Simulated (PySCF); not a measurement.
**Worked example: dipole moment from atomic charges**

CClF₂NOSi, SMILES O=C=N[Si](F)(F)Cl. Atoms are numbered in the order given.

```xyz
7

O      0.4255     3.4550     0.0000
C      0.1543     2.3221     0.0000
N     -0.1370     1.1551     0.0000
Si    -0.3698    -0.5108     0.0000
F     -1.2182    -0.9329     1.2906
F     -1.2182    -0.9329    -1.2906
Cl     1.3961    -1.5128     0.0000
```
Charge 0, spin multiplicity 1.

Geometry: B3LYP-D3(BJ)/def2-SVP. The values are those of a single conformer.

Charges (e) from PBE/def2-TZVP (PySCF):

```csv
atom,Mulliken,IAO
O1,-0.140,-0.304
C2,0.209,0.528
N3,-0.132,-0.588
Si4,0.705,1.621
F5,-0.241,-0.496
F6,-0.241,-0.496
Cl7,-0.159,-0.265
```

The dipole moment of the full density is 0.54 D.

Q: What dipole moment does each set of point charges give, and which comes closer to that of the density?

A: 
μ = Σ q r, and 1 e Å = 4.8032 D.
Mulliken: Σ q r = (0.095, 0.179, 0.000) e Å, |μ| = 0.97 D.
IAO: Σ q r = (0.272, -0.005, 0.000) e Å, |μ| = 1.31 D.
Mulliken comes closer in size. Point charges leave out the atoms' own dipoles (lone pairs, polarised bonds); fits to the potential absorb them, partitions of the density don't.
